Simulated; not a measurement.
Initial-state core-level shifts of the rutherfordium ion Rf3+ when its valence configuration changes from [Rn] 5f14 7s1. Calculated with a radial shooting solver on a logarithmic mesh with Libxc functionals: scalar-relativistic Kohn-Sham, BLYP, spin-polarised, spherical densities, point nucleus; open shells are filled with parallel spins first (spin-orbit coupling, left out, can overturn this in heavy ions). Shifts are changes of the shell-averaged eigenvalues in eV (positive: less bound).

valence                2p       3p       4s       6s
5f13.5 7s1 7p0.5   -5.503   -5.702   -5.654   -4.215
5f13 6d1 7s1       -7.110   -7.572   -7.479   -4.531
5f13 6d2           -4.982   -5.485   -5.406   -2.452
5f14 6d1           +1.986   +1.947   +1.937   +1.977
5f12 7s1 7p2      -22.634  -23.504  -23.250  -16.781
5f13 7s2           -9.383   -9.797   -9.687   -6.727
5f14 7s0.5 7p0.5   -0.920   -0.917   -0.919   -0.909
5f14 7p1           -1.828   -1.821   -1.825   -1.806
5f13 7s1 7p1      -11.112  -11.522  -11.417   -8.418

Run times: 10 timed runs behind this took 0.43 to 0.46 s of wall time each (median 0.44 s), on one thread (processor not recorded).
